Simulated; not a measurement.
Consider the redistribution: `C[O][Al]([SH])[SH]` + `CC[Si]Cl` → `[SH][Al]([SH])[Cl]` + `CC[Si]OC`.

Isolated molecules relaxed with PBE0-D4/def2-TZVP; ΔE leaves out vibrations. CCSD(T)/CBS is the MP2 limit (def2-TZVPP, def2-QZVPP) plus CCSD(T) − MP2 in def2-TZVPP, frozen cores. Functionals use def2-TZVPP. Each species was taken in one conformer, which may not be the lowest.

```json
{"level": "PBE-D4", "ΔE (eV)": "-0.27"}
{"level": "PBE0-D4", "ΔE (eV)": "-0.27"}
{"level": "B2PLYP", "ΔE (eV)": "-0.27"}
{"level": "HF/def2-TZVPP", "ΔE (eV)": "-0.27"}
{"level": "MP2/def2-TZVPP", "ΔE (eV)": "-0.31"}
{"level": "HF/CBS(def2)", "ΔE (eV)": "-0.27"}
{"level": "MP2/CBS(def2)", "ΔE (eV)": "-0.30"}
{"level": "CCSD/CBS(def2)", "ΔE (eV)": "-0.29"}
```

Task: What does CCSD(T)/CBS give? (Estimate.)

Result: Computed: -0.30 eV. The listed levels differ from it by 0.03, 0.03, 0.03, 0.03, -0.01, 0.03, 0.00, 0.01 eV.

Largest T1 diagnostic among the species: 0.013.

In def2-TZVPP, CCSD(T) changes the Hartree–Fock value by −0.04 eV (the triples alone add −0.01 eV) and MP2 changes it by −0.04 eV.

CCSD(T)/CBS has its own doubt, a few kJ/mol and more with outer-core shells, so smaller differences from it don't rank the levels.

Wall times of runs on species here (6 to 13 atoms): PBE-D4/def2-TZVPP single point (4 runs), 2.5 to 3.8 s each; PBE0-D4/def2-TZVP vibrational analysis (3 runs), 1.8 to 2.6 min each. They ran on 2 to 4 threads of AMD EPYC 7R13 (where recorded). Some hosts were shared with other jobs. The program was a development build.
